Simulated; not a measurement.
## A barrier at the coupled-cluster level

Start structure (CH$_{6}$OZn, singlet), relaxed at PBE0-D4/def2-TZVP:

```tsv
atom	x (Å)	y (Å)	z (Å)
Zn1	-0.1621	0.3430	-1.0250
H2	-0.0651	-0.1343	-2.5059
C3	-0.3237	1.3200	0.6635
H4	0.6844	-2.3862	-0.7488
O5	0.2435	-1.7955	-0.1325
H6	-1.0923	0.8685	1.2984
H7	-0.5915	2.3687	0.5145
H8	0.6179	1.2998	1.2219
H9	0.6892	-1.8841	0.7140
```

The step: CH₄Zn ([CH3][ZnH]) + H₂O → CH₄OZn ([CH3][Zn][OH]) + H₂; bonds formed: Zn1–O5, H2–H4; bonds broken: Zn1–H2, H4–O5. Basis: def2-TZVPP and def2-QZVPP; cores frozen in the correlated methods. The 3s and 3p shells of Cu and Zn are frozen; filled d shells are correlated. Extrapolation: Hartree–Fock as exp(−7.88 √X), correlation as X^−2.97. Energies below are by CCSD(T) at an estimated basis limit (MP2 extrapolated from triple and quadruple zeta, plus CCSD(T) − MP2 in triple zeta).

(1) What are the electronic barrier and the energy of the step, from the start structure to the end structure? (An estimate is asked for; the value comes from the calculation.)

T1 diagnostic: at most 0.016.

## Answers

(1) The calculation gives: Barrier 101.2 kJ/mol; step energy -11.6 kJ/mol (downhill); reverse barrier, their difference, 112.8 kJ/mol. Barrier and step energy count from the start structure, the reverse barrier from the end structure.

The saddle point: One imaginary mode of 1183i cm⁻¹.
```tsv
pair	start (Å)	saddle (Å)	end (Å)
Zn1–O5	2.35	1.98	1.78
H2–H4	2.95	1.00	0.75
Zn1–H2	1.56	1.87	3.22
H4–O5	0.96	1.28	2.51
```

Zero-point energy (harmonic, PBE0-D4): ZPE is 170.7 kJ/mol at the start and 159.9 kJ/mol at the saddle, so the barrier goes from 101.2 to 90.3 kJ/mol.

The step is the kind of ligand exchange by which a precursor binds to a hydroxyl group, or is hydrolysed, in atomic layer deposition of oxides.

Labels in which every atom is bracketed show which atoms are joined, not bond orders.

For scale, one of the runs: CCSD(T)/def2-TZVPP, 210 basis functions, launched by `dft run in.yaml --threads 4 --pin off --events-out ev --progress --plain --max-ram 9574MiB`. Hardware: 4 CPU threads of an Arm Neoverse V1, shared host. Wall time 66 s; peak host memory 2.9 GiB.
